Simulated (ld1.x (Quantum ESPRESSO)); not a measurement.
## Transferability test, TM potential for Co

* Element: Co (Z = 27)
* Generator: ld1.x (Quantum ESPRESSO) 7.5
* Type: norm-conserving Troullier–Martins (Kleinman–Bylander form)
* Functional: LDA (PZ)
* Relativity: fully relativistic
* Frozen core: [Ar]
* Valence charge: 9
* Reference configuration: 3d7 4s2 4p0
* Partial waves: 4s (bound): rc 2.35 bohr; 4p (bound, empty): rc 2.15 bohr; 3d (bound): rc 0.80 bohr
* Local potential: the d channel
* Core correction: Bessel-smoothed model core inside 0.65 bohr

Open shells are filled in proportion to 2j + 1 (rel_dist='average').

Energies are relative to the spin-unpolarised reference configuration 3d7 4s2 4p0; without spin polarisation the order of configurations can differ from experiment. The d channel is local and has no spin–orbit splitting in the pseudo-atom. The frozen-core shift is the all-electron ΔE with the core orbitals held at their reference shape minus the fully relaxed ΔE.

| valence configuration | charge | ΔE all-electron (eV) | error AE − PS (meV) | frozen-core shift (meV) |
| --- | --- | --- | --- | --- |
| 3d7 4s1 4p0 | +1 | 9.296 | -2.7 | +1.1 |
| 3d7 4s0 4p0 | +2 | 26.381 | -51 | +6.6 |
| 3d6 4s0 4p0 | +3 | 62.569 | -142 | +241 |
| 3d7 4s1.5 4p0 | +0.5 | 3.721 | -0.2 | +0.2 |
| 3d8 4s1 4p0 | 0 | -1.239 | -97 | +64 |
| 3d5 4s0 4p0 | +4 | 118.219 | -1053 | +1382 |
| 3d7.5 4s1.5 4p0 | 0 | -0.980 | -27 | +20 |

Note: ghost states, extra bound levels that the all-electron valence spectrum of the same l lacks: s at -589.5 eV, p1/2 at -244.5 eV, p3/2 at -244.1 eV. A true bound ghost makes a file unfit for plane-wave use.

Time and hardware: the calculation behind this took 1.9 s (wall time) on one thread (processor not recorded).
